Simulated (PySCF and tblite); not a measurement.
**Conformers and averaged properties: C6H13N, numbered as in [CH3:1][N:2]1[CH2:3][CH2:4][CH2:5][CH2:6][CH2:7]1**

Free energies: PBE0-D3(BJ)/def2-TZVP on PBE0-D3(BJ)/def2-SVP structures plus GFN2-xTB thermal terms, symmetry and mirror images included. Conformers within 4 kcal/mol (GFN2-xTB free energy) were kept, 5 at most. GIAO shieldings: PBE0/pcSseg-1. Shifts are against TMS (¹H), TMS (¹³C), NH3 (¹⁵N) at the same level. Run with PySCF (density fitting) and tblite.

The 6-ring runs over atoms 2–3–4–5–6–7.

```csv
conformer,shape,symmetry,E(GFN2) kcal/mol,E(DFT) kcal/mol,G(298.15 K) kcal/mol,weight %,dipole D
1,6-ring chair (all substituents equatorial),Cs,0.00,0.00,0.00,99.8,0.34
2,6-ring chair (C1 axial),Cs,0.47,3.36,3.73,0.2,0.72
```

Weights (%) against temperature:

```json
{"T (K)": "250", "1": "99.9", "2": "0.1", "S(mix) cal/mol/K": "0.01"}
{"T (K)": "273.15", "1": "99.9", "2": "0.1", "S(mix) cal/mol/K": "0.02"}
{"T (K)": "298.15", "1": "99.8", "2": "0.2", "S(mix) cal/mol/K": "0.03"}
{"T (K)": "323.15", "1": "99.7", "2": "0.3", "S(mix) cal/mol/K": "0.04"}
{"T (K)": "373.15", "1": "99.4", "2": "0.6", "S(mix) cal/mol/K": "0.08"}
```

Averaged shifts at 298.15 K. ¹H: 2.11 (H1, 3H), 2.01 (H3/H7, 4H), 1.41 (H4/H6, 4H), 1.22 (H5, 2H) ppm. ¹³C: 56.0 (C3/C7), 47.2 (C1), 28.2 (C4/C6), 26.3 (C5) ppm. ¹⁵N: 53.8 (N2) ppm.

Coordinates of conformer 1 (Å):

```xyz
20

C     2.278   -0.191    0.697
N     0.847   -0.102    0.606
C     0.267   -1.206   -0.128
C    -1.252   -1.173   -0.068
C    -1.785    0.163   -0.569
C    -1.114    1.306    0.180
C     0.400    1.182    0.111
H     2.572   -1.148    1.155
H     2.670    0.620    1.331
H     2.789   -0.120   -0.293
H     0.593   -1.194   -1.198
H     0.644   -2.148    0.302
H    -1.664   -2.009   -0.657
H    -1.565   -1.327    0.979
H    -2.881    0.213   -0.462
H    -1.569    0.259   -1.649
H    -1.425    2.282   -0.226
H    -1.419    1.283    1.240
H     0.874    1.973    0.715
H     0.735    1.347   -0.943
```

Unscaled ¹⁵N shifts at such levels can be off by tens of ppm; differences between conformers or isomers are more reliable. Shifts are unscaled: against experiment ¹³C can be off by 15 ppm or more and ¹H by 0.8 ppm.

Search and properties took 110 s on 1 thread of Arm Neoverse V1 (shared host) (rough), launched as `OMP_NUM_THREADS=1 python ens_run.py task.json out`.


¹⁵N shifts are against a computed isolated NH3 molecule, about 20 ppm from the liquid.